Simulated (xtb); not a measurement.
xtb input (GFN1-xTB):

```bash
xtb mol.xyz --gfn 1 --opt tight --chrg 1 --uhf 0
```
mol.xyz:
```
4

Te    -0.06610648     0.11224322     0.29641934
F     -1.18677056    -1.05984151    -0.54447816
F      0.10753390     1.24286059    -1.12777608
F      1.46118522    -0.83153545    -0.04039083
```

Output:

```
           -------------------------------------------------
          |                Calculation Setup                |
           -------------------------------------------------

           -------------------------------------------------
          |                 G F N 1 - x T B                 |
           -------------------------------------------------

        Reference                      10.1021/acs.jctc.7b00118
      * Hamiltonian:
        H0-scaling (s, p, d)           1.850000    2.250000    2.000000
        zeta-weighting                 0.000000
      * Dispersion:
        s8                             2.400000
        a1                             0.630000
        a2                             5.000000
        s9                             0.000000
      * Repulsion:
        kExp                           1.500000
        rExp                           1.000000
      * Coulomb:
        alpha                          2.000000
        third order                    atomic
        anisotropic                    false
      * Halogen bond correction:
        rad-scale                      1.300000
        damping                        0.440000

          ...................................................
          :                      SETUP                      :
          :.................................................:
          :  # basis functions                  22          :
          :  # atomic orbitals                  21          :
          :  # shells                            9          :
          :  # electrons                        26          :
          :  # halogen bonds                     0          :
          :  max. iterations                   250          :
          :  Hamiltonian                  GFN1-xTB          :
          :  restarted?                      false          :
          :  GBSA solvation                  false          :
          :  PC potential                    false          :
          :  electronic temp.          300.0000000     K    :
          :  accuracy                    1.0000000          :
          :  -> integral cutoff          0.2500000E+02      :
          :  -> integral neglect         0.1000000E-07      :
          :  -> SCF convergence          0.1000000E-05 Eh   :
          :  -> wf. convergence          0.2000000E-04 e    :
          :  Broyden damping             0.4000000          :
          :  net charge                          1          :
          :  unpaired electrons                  0          :
          ...................................................

 iter      E             dE          RMSdq      gap      omega  full diag
   1    -18.5693727 -0.185694E+02  0.612E+00    5.15       0.0  T
   2    -18.5669529  0.241980E-02  0.309E+00    4.90       1.0  T
   3    -18.5185630  0.483898E-01  0.316E+00    5.63       1.0  T
   4    -18.5710575 -0.524945E-01  0.111E-01    5.07       1.0  T
   5    -18.5711457 -0.881746E-04  0.292E-02    5.06       1.7  T
   6    -18.5711489 -0.326858E-05  0.468E-03    5.05      10.7  T
   7    -18.5711491 -0.163535E-06  0.161E-04    5.05     310.6  T
[...]
 molecular gradient             ...        0 min,  0.001 sec ( 47.003%)
 printout                       ...        0 min,  0.000 sec (  2.443%)

         :::::::::::::::::::::::::::::::::::::::::::::::::::::
         ::                     SUMMARY                     ::
         :::::::::::::::::::::::::::::::::::::::::::::::::::::
         :: total energy             -18.559432903337 Eh    ::
         :: gradient norm              0.000271251143 Eh/a0 ::
         :: HOMO-LUMO gap              4.902769869828 eV    ::
         ::.................................................::
         :: SCC energy               -18.569316357191 Eh    ::
         :: -> electrostatic           0.250912257472 Eh    ::
         :: repulsion energy           0.010634001224 Eh    ::
         :: dispersion energy         -0.000750547370 Eh    ::
         :: halogen bond corr.         0.000000000000 Eh    ::
         :: add. restraining           0.000000000000 Eh    ::
         :: total charge               1.000000000000 e     ::
         :::::::::::::::::::::::::::::::::::::::::::::::::::::

           -------------------------------------------------
          |                Property Printout                |
           -------------------------------------------------

    * Orbital Energies and Occupations

         #    Occupation            Energy/Eh            Energy/eV
      -------------------------------------------------------------
         1        2.0000           -1.6273727             -44.2831
         2        2.0000           -1.2126182             -32.9970
         3        2.0000           -1.2126182             -32.9970
         4        2.0000           -1.1810106             -32.1369
         5        2.0000           -0.9552785             -25.9945
         6        2.0000           -0.9552785             -25.9945
         7        2.0000           -0.9454390             -25.7267
         8        2.0000           -0.9086893             -24.7267
         9        2.0000           -0.9086893             -24.7267
        10        2.0000           -0.8972956             -24.4167
        11        2.0000           -0.8972855             -24.4164
        12        2.0000           -0.8972855             -24.4164
        13        2.0000           -0.8818054             -23.9951 (HOMO)
        14                         -0.7016319             -19.0924 (LUMO)
        15                         -0.7016319             -19.0924
        16                         -0.6091006             -16.5745
        17                         -0.3628533              -9.8737
        18                         -0.3500752              -9.5260
        19                         -0.3500752              -9.5260
        20                          0.0530600               1.4438
        21                          0.0530600               1.4438
      -------------------------------------------------------------
                  HL-Gap            0.1801735 Eh            4.9028 eV
             Fermi-level           -0.7917187 Eh          -21.5438 eV

  Mulliken/CM5 charges         n(s)   n(p)   n(d)
     1Te    0.95696  1.09699   1.980  2.511  0.553
     2F     0.01435 -0.03233   1.811  5.175  0.000
     3F     0.01435 -0.03233   1.811  5.175  0.000
     4F     0.01435 -0.03233   1.811  5.175  0.000

Wiberg/Mayer (AO) data.
largest (>0.10) Wiberg bond orders for each atom

 ---------------------------------------------------------------------------
     #   Z sym  total        # sym  WBO       # sym  WBO       # sym  WBO
 ---------------------------------------------------------------------------
     1  52 Te   3.915 --     3 F    1.305     4 F    1.305     2 F    1.305
     2   9 F    1.484 --     1 Te   1.305
     3   9 F    1.484 --     1 Te   1.305
     4   9 F    1.484 --     1 Te   1.305
 ---------------------------------------------------------------------------

Topologies differ in total number of bonds
Note: The following floating-point exceptions are signalling: IEEE_UNDERFLOW_FLAG IEEE_DENORMAL
normal termination of xtb
Writing topology from bond orders to xtbtopo.mol

 dipole moment from electron density (au)
     X       Y       Z
  -0.2637   0.4477   1.1823  total (Debye):    3.283

           -------------------------------------------------
          |                Geometry Summary                 |
           -------------------------------------------------

      molecular mass/u    :      184.5983360
   center of mass at/Å    :       -0.0070002       0.0118857       0.0313886
  moments of inertia/u·Å² :        0.1075950E+03   0.1075950E+03   0.1434523E+03
rotational constants/cm⁻¹ :        0.1566767E+00   0.1566767E+00   0.1175138E+00

 * 3 selected distances

     #   Z          #   Z                                           value/Å
     1  52 Te       2   9 F                                       1.8513096 (max)
     1  52 Te       3   9 F                                       1.8513096 (min)
     1  52 Te       4   9 F                                       1.8513096

 * 1 distinct bonds (by element types)

   Z      Z             #   av. dist./Å        max./Å        min./Å
   9 F   52 Te          3     1.8513096     1.8513096     1.8513096

optimized geometry written to: xtbopt.xyz

           -------------------------------------------------
          | TOTAL ENERGY              -18.559432903337 Eh   |
          | GRADIENT NORM               0.000271251143 Eh/α |
          | HOMO-LUMO GAP               4.902769869828 eV   |
           -------------------------------------------------

------------------------------------------------------------------------
------------------------------------------------------------------------
 total:
 SCF:
 ANC optimizer:
```

It need not be the lowest isomer of its formula.
